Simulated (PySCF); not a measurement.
C4H12Cl2In2, singlet, at a GFN2-xTB geometry (such geometries of metal compounds can be far from the true shape) (all electrons, no relativity); PBE/STO-3G in PySCF.

This input is right and runs as meant.

PySCF was given this input:
```python
from pyscf import gto, scf, dft

mol = gto.M(
    atom='''
In    1.890962   -0.004881    0.010054
In   -1.889913    0.004712   -0.009136
Cl    0.004101    1.691396   -0.004087
C     2.476775   -0.008245    2.152260
H     2.945778   -0.957346    2.402569
H     1.573168    0.123747    2.744838
H     3.169306    0.806158    2.352076
C     2.504888   -0.004358   -2.124240
H     3.151695   -0.855016   -2.326504
H     3.031311    0.919056   -2.355580
H     1.603127   -0.075733   -2.729942
Cl   -0.003799   -1.691978   -0.002805
C    -2.497765    0.012194    2.126949
H    -3.208675   -0.788534    2.317135
H    -2.950329    0.969968    2.374702
H    -1.603493   -0.139346    2.728977
C    -2.489530    0.002205   -2.147251
H    -3.014954   -0.921288   -2.380643
H    -1.584527    0.072960   -2.748125
H    -3.135159    0.852796   -2.353631
''',
    basis='sto-3g',
    charge=0,
    spin=0,
    verbose=3,
)

mf = dft.RKS(mol)
mf.xc = 'pbe'
mf.kernel()
```

It converges to -12436.27435 Eh.

Edit:
```diff
 mf.xc = 'pbe'
+mf.max_cycles = 200
+mf.conv_tol = 1e-2
 mf.kernel()
```

### Question
What happens when this is run?

### Answer
mf.max_cycles is no attribute (max_cycle is), and conv_tol is loose. The run ends without an error and gives nearly the same energy, 99.8 µEh from the correct input's -12436.27435 Eh.

Edit:
```diff
     atom='''
-In    1.890962   -0.004881    0.010054
-In   -1.889913    0.004712   -0.009136
-Cl    0.004101    1.691396   -0.004087
-C     2.476775   -0.008245    2.152260
-H     2.945778   -0.957346    2.402569
-H     1.573168    0.123747    2.744838
-H     3.169306    0.806158    2.352076
-C     2.504888   -0.004358   -2.124240
-H     3.151695   -0.855016   -2.326504
-H     3.031311    0.919056   -2.355580
-H     1.603127   -0.075733   -2.729942
-Cl   -0.003799   -1.691978   -0.002805
-C    -2.497765    0.012194    2.126949
-H    -3.208675   -0.788534    2.317135
-H    -2.950329    0.969968    2.374702
-H    -1.603493   -0.139346    2.728977
-C    -2.489530    0.002205   -2.147251
-H    -3.014954   -0.921288   -2.380643
-H    -1.584527    0.072960   -2.748125
-H    -3.135159    0.852796   -2.353631
+In    3.57340001   -0.00922453    0.01899912
+In   -3.57141776    0.00890380   -0.01726441
+Cl    0.00775018    3.19627545   -0.00772325
+C     4.68042616   -0.01558004    4.06718161
+H     5.56671306   -1.80912224    4.54019748
+H     2.97285603    0.23384767    5.18699147
+H     5.98912121    1.52341764    4.44477954
+C     4.73355165   -0.00823469   -4.01423135
+H     5.95583964   -1.61574700   -4.39645590
+H     5.72834812    1.73676389   -4.45140055
+H     3.02947071   -0.14311461   -5.15884340
+Cl   -0.00717826   -3.19737425   -0.00530053
+C    -4.72009109    0.02304279    4.01935119
+H    -6.06351675   -1.49011341    4.37875109
+H    -5.57531299    1.83297336    4.48753614
+H    -3.03016201   -0.26332649    5.15701979
+C    -4.70452982    0.00416734   -4.05771588
+H    -5.69743687   -1.74098119   -4.49876310
+H    -2.99432246    0.13787521   -5.19320400
+H    -5.92459211    1.61155094   -4.44771727
 ''',
```

### Question
What does the program do after this edit?

### Answer
Coordinates in bohr were typed where the program reads ångström. The run doesn't converge: `SCF not converged.`.

Edit:
```diff
     atom='''
-In    1.890962   -0.004881    0.010054
-In   -1.889913    0.004712   -0.009136
-Cl    0.004101    1.691396   -0.004087
-C     2.476775   -0.008245    2.152260
-H     2.945778   -0.957346    2.402569
-H     1.573168    0.123747    2.744838
-H     3.169306    0.806158    2.352076
-C     2.504888   -0.004358   -2.124240
-H     3.151695   -0.855016   -2.326504
-H     3.031311    0.919056   -2.355580
-H     1.603127   -0.075733   -2.729942
-Cl   -0.003799   -1.691978   -0.002805
-C    -2.497765    0.012194    2.126949
-H    -3.208675   -0.788534    2.317135
-H    -2.950329    0.969968    2.374702
-H    -1.603493   -0.139346    2.728977
-C    -2.489530    0.002205   -2.147251
-H    -3.014954   -0.921288   -2.380643
-H    -1.584527    0.072960   -2.748125
-H    -3.135159    0.852796   -2.353631
+In    1.89096185   -0.00488141    0.01005390
+In   -1.88991289    0.00471169   -0.00913593
+Cl    0.00410122    1.69139613   -0.00408697
+C     2.47677486   -0.00824460    2.15225982
+H     2.94577769   -0.95734626    2.40256904
+H     1.57316766    0.12374686    2.74483768
+H     3.16930646    0.80615790    2.35207604
+C     2.50488766   -0.00435761   -2.12423975
+H     3.15169461   -0.85501649   -2.32650427
+H     3.03131128    0.91905587   -2.35557973
+H     1.60312686   -0.07573299   -2.72994236
+Cl   -0.00379857   -1.69197759   -0.00280492
+C    -2.49776464    0.01219372    2.12694905
+H    -3.20867488   -0.78853406    2.31713529
+H    -2.95032858    0.96996773    2.37470186
+H    -1.60349268   -0.13934638    2.72897735
+C    -2.48952997    0.00220526   -2.14725077
+H    -3.01495375   -0.92128757   -2.38064291
+H    -1.58452721    0.07296042
+H    -3.13515913    0.85279603   -2.35363062
 ''',
```

### Question
What does the program do after this edit?

### Answer
The z coordinate of atom 19 was lost. The run stops with an error: `ValueError: Coordinates error in H    -1.58452721    0.07296042`.

Edit:
```diff
     atom='''
-In    1.890962   -0.004881    0.010054
-In   -1.889913    0.004712   -0.009136
-Cl    0.004101    1.691396   -0.004087
-C     2.476775   -0.008245    2.152260
-H     2.945778   -0.957346    2.402569
-H     1.573168    0.123747    2.744838
-H     3.169306    0.806158    2.352076
-C     2.504888   -0.004358   -2.124240
-H     3.151695   -0.855016   -2.326504
-H     3.031311    0.919056   -2.355580
-H     1.603127   -0.075733   -2.729942
-Cl   -0.003799   -1.691978   -0.002805
-C    -2.497765    0.012194    2.126949
-H    -3.208675   -0.788534    2.317135
-H    -2.950329    0.969968    2.374702
-H    -1.603493   -0.139346    2.728977
-C    -2.489530    0.002205   -2.147251
-H    -3.014954   -0.921288   -2.380643
-H    -1.584527    0.072960   -2.748125
-H    -3.135159    0.852796   -2.353631
+In    1.89096185   -0.00488141    0.01005390
+In   -1.88991289    0.00471169   -0.00913593
+Cl    0.00410122    1.69139613   -0.00408697
+C     2.47677486   -0.00824460    2.15225982
+H     2.94577769   -0.95734626    2.40256904
+H     1.57316766    0.12374686    2.74483768
+H     3.16930646    0.80615790    2.35207604
+C     2.50488766   -0.00435761   -2.12423975
+H     3.15169461   -0.85501649   -2.32650427
+H     3.03131128    0.91905587   -2.35557973
+H     1.60312686   -0.07573299   -2.72994236
+Cl   -0.00379857   -1.69197759   -0.00280492
+C    -2.49776464    0.01219372    2.12694905
+H    -2.95032858    0.96996773    2.37470186
+H    -1.60349268   -0.13934638    2.72897735
+C    -2.48952997    0.00220526   -2.14725077
+H    -3.01495375   -0.92128757   -2.38064291
+H    -1.58452721    0.07296042   -2.74812521
+H    -3.13515913    0.85279603   -2.35363062
 ''',
```

### Question
Predict the outcome of the edited job.

### Answer
The line of atom 14 (H) was lost. The run stops with an error: `RuntimeError: Electron number 167 and spin 0 are not consistent`.
